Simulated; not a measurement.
All-electron atom: Cf IV in [Rn] 5f8 7p1 (not the ground configuration).

All-electron calculation, Dirac Kohn-Sham, PBE, spin-unpolarised, spherical densities, finite nucleus; open shells fill j = l - 1/2 first; Fermi nuclear charge, rms radius 5.84 fm (estimated from 0.836 A^(1/3) + 0.57 fm). Program: a radial shooting solver on a logarithmic mesh with Libxc functionals.

Energy parts (eV):
total: -899975.82
kinetic: 1142356.91
electron-nucleus: -2356870.26
Hartree: 329173.26
exchange-correlation: -14635.73

Orbitals (lengths in bohr, moments of r in powers of bohr):
| orbital | occ. | eigenvalue (eV) | <1/r> | small-component weight |
|---|---|---|---|---|
| 1s1/2 | 2 | -135144.2 | 137.7 | 1.48e-01 |
| 2s1/2 | 2 | -25896.36 | 35.37 | 3.53e-02 |
| 2p1/2 | 2 | -25063.05 | 35.41 | 3.55e-02 |
| 2p3/2 | 4 | -19797.39 | 24.53 | 2.92e-02 |
| 3s1/2 | 2 | -6695.076 | 12.77 | 1.22e-02 |
| 3p1/2 | 2 | -6306.429 | 12.70 | 1.22e-02 |
| 3p3/2 | 4 | -5073.186 | 9.808 | 1.03e-02 |
| 3d3/2 | 4 | -4457.945 | 9.713 | 1.02e-02 |
| 3d5/2 | 6 | -4217.344 | 9.171 | 9.79e-03 |
| 4s1/2 | 2 | -1794.441 | 5.481 | 4.55e-03 |
| 4p1/2 | 2 | -1614.187 | 5.376 | 4.45e-03 |
| 4p3/2 | 4 | -1282.495 | 4.387 | 3.73e-03 |
| 4d3/2 | 4 | -996.4620 | 4.213 | 3.52e-03 |
| 4d5/2 | 6 | -936.9213 | 4.022 | 3.35e-03 |
| 4f5/2 | 6 | -560.1596 | 3.778 | 3.01e-03 |
| 4f7/2 | 8 | -543.8401 | 3.707 | 2.94e-03 |
| 5s1/2 | 2 | -437.5883 | 2.478 | 1.55e-03 |
| 5p1/2 | 2 | -363.9506 | 2.368 | 1.45e-03 |
| 5p3/2 | 4 | -279.5240 | 1.993 | 1.19e-03 |
| 5d3/2 | 4 | -171.2241 | 1.777 | 9.80e-04 |
| 5d5/2 | 6 | -158.5960 | 1.702 | 9.22e-04 |
| 5f5/2 | 6 | -40.7387 | 1.223 | 5.09e-04 |
| 5f7/2 | 2 | -38.9060 | 1.192 | 4.87e-04 |
| 6s1/2 | 2 | -90.6370 | 1.056 | 3.95e-04 |
| 6p1/2 | 2 | -68.0241 | 0.9489 | 3.25e-04 |
| 6p3/2 | 4 | -53.3537 | 0.7955 | 2.43e-04 |
| 6d3/2 | 0 | -27.6458 | 0.5812 | 1.31e-04 |
| 6d5/2 | 0 | -26.3866 | 0.5557 | 1.20e-04 |
| 7s1/2 | 0 | -26.3668 | 0.4371 | 8.17e-05 |
| 7p1/2 | 1 | -20.8874 | 0.3796 | 6.33e-05 |
| 7p3/2 | 0 | -18.3668 | 0.3365 | 5.26e-05 |

The highest occupied level is 7p1/2 at -20.887 eV. The configuration is held as typed, so some empty levels lie below it. The density falls to 0.001 e/bohr^3 at r = 4.26 bohr.

The run behind this took 0.4 s of wall time on one thread (processor not recorded).
